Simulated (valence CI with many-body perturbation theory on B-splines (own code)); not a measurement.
## Ac²⁴⁺: electric-dipole lines

Method: configuration interaction combined with many-body perturbation theory (CI+MBPT): five valence electrons over a frozen Dirac-Fock core [Kr] 4d10 4f14, radial functions for each j: 9 s, 9 p, 8 d, 6 f, 3 g, 1 h, with the one-electron correlation potential Σ1, the two-electron term Σ2, the three-electron term Σ3, Breit, model QED; selected CI, second order for the rest (own B-spline code, finite nucleus).

No measured levels were compared; by estimate levels hold to about 250 cm⁻¹ or 0.2 % of their energy and the worst to 1 %, as in measured heavy ions of charge 2 to 7; those with d or f electrons hold less well. The list stops below the first excitations out of the core.

Lines 1 to 22 of 22 in falling wavelength, among levels below 969460 cm⁻¹, chosen from the strongest by gf and those to the six lowest levels. Wavelengths and rates use the calculated energies, so an error of 2000 cm⁻¹ moves a line at 3930 Å by 7.9 % and its rate by three times that or more. Electric multipoles are in the length gauge, E1 and E2 with the static RPA response of the core. Weak lines are less certain than strong ones. Lines between different terms over intervals too small for the method are left out, as are lines whose strength nearly cancels. The highest levels of a list are the least certain.

Levels are named by their leading jj configuration (3d3/2^4 stands for four electrons in 3d with j = 3/2), which in mixed levels can hold well under half, so a name can repeat and another be missing.

| λ vac (Å) | Upper | Lower | A (s⁻¹) | log gf | Branch % |
| --- | --- | --- | --- | --- | --- |
| 3930 | (5s^2 5p3/2^3) J=3/2 | (5s^2 5p1/2^2 5d5/2) J=5/2 | 1.51e+03 | -4.86 | 0.1 |
| 2754 | (5s 5p1/2^2 5p3/2^2) J=5/2 | (5s^2 5p3/2^3) J=3/2 | 4.34e+03 | -4.53 | 0.0 |
| 1166 | (5s 5p1/2^2 5p3/2^2) J=1/2 | (5s^2 5p3/2^3) J=3/2 | 6.24e+05 | -3.59 | 0.0 |
| 1065 | (5s 5p1/2^2 5p3/2^2) J=3/2 | (5s^2 5p3/2^3) J=3/2 | 1.42e+06 | -3.02 | 0.0 |
| 878.7 | (5s^2 5p3/2^3) J=3/2 | (5s^2 5p1/2^2 5d3/2) J=3/2 | 4.16e+04 | -4.71 | 1.6 |
| 337.9 | (5s^2 5p1/2^2 5d3/2) J=3/2 | (5s^2 5p1/2 5p3/2^2) J=1/2 | 1.69e+06 | -3.94 | 0.0 |
| 305.4 | (5s^2 5p1/2^2 5d3/2) J=3/2 | (5s^2 5p1/2 5p3/2^2) J=5/2 | 9.14e+07 | -2.29 | 0.9 |
| 283.8 | (5s^2 5p1/2^2 5d3/2) J=3/2 | (5s^2 5p1/2 5p3/2^2) J=3/2 | 8.41e+06 | -3.39 | 0.1 |
| 240.5 | (5s^2 5p1/2^2 5d5/2) J=5/2 | (5s^2 5p1/2 5p3/2^2) J=5/2 | 1.09e+09 | -1.25 | 2.1 |
| 226.9 | (5s^2 5p1/2^2 5d5/2) J=5/2 | (5s^2 5p1/2 5p3/2^2) J=3/2 | 1.54e+09 | -1.15 | 2.9 |
| 209.4 | (5s 5p1/2^2 5p3/2^2) J=5/2 | (5s^2 5p1/2 5p3/2^2) J=5/2 | 3.83e+09 | -0.82 | 2.0 |
| 201.8 | (5s 5p1/2^2 5p3/2^2) J=1/2 | (5s^2 5p1/2 5p3/2^2) J=1/2 | 1.56e+10 | -0.72 | 10.9 |
| 199.0 | (5s 5p1/2^2 5p3/2^2) J=5/2 | (5s^2 5p1/2 5p3/2^2) J=3/2 | 5.86e+09 | -0.68 | 3.1 |
| 198.5 | (5s 5p1/2^2 5p3/2^2) J=3/2 | (5s^2 5p1/2 5p3/2^2) J=1/2 | 2.30e+04 | -6.26 | 0.0 |
| 186.8 | (5s 5p1/2^2 5p3/2^2) J=3/2 | (5s^2 5p1/2 5p3/2^2) J=5/2 | 1.86e+10 | -0.41 | 6.3 |
| 181.2 | (5s 5p1/2^2 5p3/2^2) J=1/2 | (5s^2 5p1/2 5p3/2^2) J=3/2 | 1.46e+07 | -3.84 | 0.0 |
| 178.6 | (5s 5p1/2^2 5p3/2^2) J=3/2 | (5s^2 5p1/2 5p3/2^2) J=3/2 | 6.34e+09 | -0.92 | 2.1 |
| 132.1 | (5s^2 5p1/2^2 5d3/2) J=3/2 | (5s^2 5p1/2^2 5p3/2) J=3/2 | 9.64e+09 | -1.00 | 99.0 |
| 118.3 | (5s^2 5p1/2^2 5d5/2) J=5/2 | (5s^2 5p1/2^2 5p3/2) J=3/2 | 5.00e+10 | -0.20 | 95.0 |
| 110.2 | (5s 5p1/2^2 5p3/2^2) J=5/2 | (5s^2 5p1/2^2 5p3/2) J=3/2 | 1.79e+11 | 0.29 | 94.9 |
| 104.5 | (5s 5p1/2^2 5p3/2^2) J=1/2 | (5s^2 5p1/2^2 5p3/2) J=3/2 | 1.27e+11 | -0.38 | 89.1 |
| 103.6 | (5s 5p1/2^2 5p3/2^2) J=3/2 | (5s^2 5p1/2^2 5p3/2) J=3/2 | 2.73e+11 | 0.24 | 91.6 |

Run time: the run behind this took 1.9 min of wall time on one thread of Arm Neoverse V2. The host was shared with other jobs.
